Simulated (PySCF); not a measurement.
Members of one family of related compounds. Theory: TDDFT PBE0/def2-SVPD, vertical, gas phase, core orbitals frozen in the response, def2 core potentials past Kr (PySCF). Geometries: PBE0-D3(BJ)/def2-SVP; one conformer of each isolated species. Triplets are in the Tamm–Dancoff approximation. Atoms past krypton carry core potentials; spin–orbit coupling is left out.

Problem. Rank by computed lowest singlet excitation energy, highest first.
A. trans-Zr(NCMe)2Cl4 (`CC#[N]->[Zr]([Cl])([Cl])([Cl])([Cl])<-[N]#CC`)
B. trans-Zr(H2O)2Cl4 (`[OH2]->[Zr](<-[OH2])([Cl])([Cl])([Cl])[Cl]`)
C. trans-Zr(PH3)2Cl4 (`[PH3]->[Zr](<-[PH3])([Cl])([Cl])([Cl])[Cl]`)
D. cis-Zr(NH3)2Cl4 (`[NH3]->[Zr](<-[NH3])([Cl])([Cl])([Cl])[Cl]`)

Solution. D (5.07 eV), B (4.91 eV), C (4.41 eV), A (3.99 eV).

| SMILES | S1 (eV) | gap (eV) | first f ≥ 0.01 (nm) | T1 (eV) | f (S1) | S1 mainly |
| --- | --- | --- | --- | --- | --- | --- |
| [NH3]->[Zr](<-[NH3])([Cl])([Cl])([Cl])[Cl] | 5.07 | 6.45 | – | 4.90 | 0.000 | H→L (99%) |
| [OH2]->[Zr](<-[OH2])([Cl])([Cl])([Cl])[Cl] | 4.91 | 6.25 | 235 | 4.65 | 0.002 | H→L+1/L+2 (66%) |
| [PH3]->[Zr](<-[PH3])([Cl])([Cl])([Cl])[Cl] | 4.41 | 5.69 | 276 | 4.16 | 0.001 | H-1→L (81%) in one of a degenerate set |
| CC#[N]->[Zr]([Cl])([Cl])([Cl])([Cl])<-[N]#CC | 3.99 | 5.22 | 264 | 3.91 | 0.001 | H→L/L+1 (98%) |

H and L stand for HOMO and LUMO; a dash means that no computed state gives the value. A slash joins orbitals within 0.01 eV of each other, whose weights are summed (≥ marks a lower bound).

Time and hardware: 4 timed runs behind this (TDDFT PBE0/def2-SVPD; inputs of 11 to 17 atoms) needed 2.8 to 15 min of wall time each, on one thread of Arm Neoverse V2 or Intel Xeon at 2.5 GHz. The hosts were shared, so the times are rough.
